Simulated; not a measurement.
Basis sets compared for trans-MnBr(phosphinine)(CO)4 (C₉H₅BrMnO₄P). Charge 0, multiplicity 1. Geometry PBE-D4/def2-SVP. The program on 2 threads of AMD EPYC 7R13 on a shared host and a share (18 GiB) of an NVIDIA H100 80GB HBM3; times are rough, and most runs start from earlier orbitals.

| atom | x (Å) | y (Å) | z (Å) |
| --- | --- | --- | --- |
| Br1 | -0.834 | 1.288 | 4.261 |
| C2 | -0.573 | -1.449 | -1.012 |
| C3 | -0.239 | -1.739 | -2.340 |
| C4 | 0.611 | -0.945 | -3.129 |
| C5 | 1.215 | 0.230 | -2.651 |
| C6 | 1.037 | 0.733 | -1.357 |
| C7 | 1.088 | -0.304 | 2.611 |
| C8 | -1.886 | 1.537 | 1.472 |
| C9 | 0.645 | 2.093 | 1.707 |
| C10 | -1.411 | -0.909 | 2.213 |
| Mn11 | -0.369 | 0.570 | 1.888 |
| O12 | 1.994 | -0.843 | 3.082 |
| O13 | -2.837 | 2.147 | 1.232 |
| O14 | 1.284 | 3.051 | 1.592 |
| O15 | -2.067 | -1.840 | 2.416 |
| P16 | 0.035 | -0.054 | -0.178 |
| H17 | -1.251 | -2.120 | -0.461 |
| H18 | -0.675 | -2.645 | -2.792 |
| H19 | 0.814 | -1.258 | -4.164 |
| H20 | 1.872 | 0.794 | -3.334 |
| H21 | 1.550 | 1.661 | -1.056 |

Single mean-field runs in def2-TZVP are fitted with def2-universal-jkfit. The restricted singlet is unstable towards broken spin symmetry in Hartree–Fock (as tested in another run); at PBE-D4/def2-SVP, PBE-D4/def2-TZVP, PBE0-D4/def2-SVP, PBE0-D4/def2-TZVP this wasn't settled. No other spin state of charge 0 was run. Another isomer (singlet) lies 0.26 eV lower at PBE0-D4/def2-TZVP; other spin states weren't run for this one.

Binding counts from free atoms (Br doublet, C triplet, Mn sextet, O triplet, P quartet, H doublet) in the same basis, without a counterpoise term.

| level | functions | energy (Eh) | HOMO (eV) | LUMO (eV) | binding per atom (eV) | wall time |
| --- | --- | --- | --- | --- | --- | --- |
| PBE-D4/def2-SVP | 288 | -4711.0319 | -5.34 | -2.79 | 5.39 | 3.8 s |
| PBE0-D4/def2-SVP | 288 | -4711.0809 | -6.54 | -2.09 | 5.06 | 3.1 s |

Q: Estimate the rows for PBE-D4/def2-TZVP (with forces), PBE0-D4/def2-TZVP.

A: 
```json
{"level": "PBE-D4/def2-TZVP (with forces)", "functions": "563", "energy (Eh)": "-4712.3550", "HOMO (eV)": "-5.60", "LUMO (eV)": "-3.01", "binding per atom (eV)": "5.32", "wall time": "3.4 s"}
{"level": "PBE0-D4/def2-TZVP", "functions": "563", "energy (Eh)": "-4712.3992", "HOMO (eV)": "-6.74", "LUMO (eV)": "-2.15", "binding per atom (eV)": "5.01", "wall time": "2.9 s"}
```
